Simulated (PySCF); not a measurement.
C3HBrClF. Atoms are numbered in the order given.

```xyz
7

F     -3.2888     0.9456    -0.5259
C     -2.5644    -0.1068    -0.1452
C     -1.2596    -0.1570    -0.2526
C      0.0403    -0.2523    -0.3256
Cl     0.8628    -0.8921    -1.7010
Br     1.1659     0.3050     1.0779
H     -3.1728    -0.9214     0.2644
```

Geometry: ωB97X-D3(BJ)/def2-SVP. The structure was generated by enumeration, and PubChem lists no compound with its InChIKey, so it may never have been made.

Computed with PBE/def2-TZVP in PySCF.

ESP charges are fitted to the potential on shells at 1.4 to 2.0 van der Waals radii. Atomic charges (e):

```tsv
atom	Mulliken	Löwdin	IAO	meta-Löwdin	ESP fit
F1	-0.13	0.21	-0.23	-0.22	-0.06
C2	0.05	-0.28	0.14	0.16	-0.11
C3	___	-0.13	-0.09	-0.09	0.08
C4	___	-0.75	-0.11	-0.05	-0.13
Cl5	-0.03	0.44	0.04	0.02	0.02
Br6	0.00	0.37	0.08	0.04	0.02
H7	___	0.14	0.17	0.14	0.17
```

Question: What belongs in the gaps? (Estimate from the structure and the level; the computed values follow.)

Answer: 
- C3, Mulliken: 0.08
- C4, Mulliken: -0.10
- H7, Mulliken: 0.13

Computed Mayer and Wiberg (Löwdin basis) orders of the bonds:
| bond | Mayer | Wiberg |
|---|---|---|
| F1–C2 | 1.16 | 1.79 |
| C2–C3 | 1.78 | 2.03 |
| C3–C4 | 1.68 | 2.04 |
| C4–Cl5 | 1.21 | 1.73 |
| C4–Br6 | 1.20 | 1.64 |
| C2–H7 | 0.98 | 0.85 |
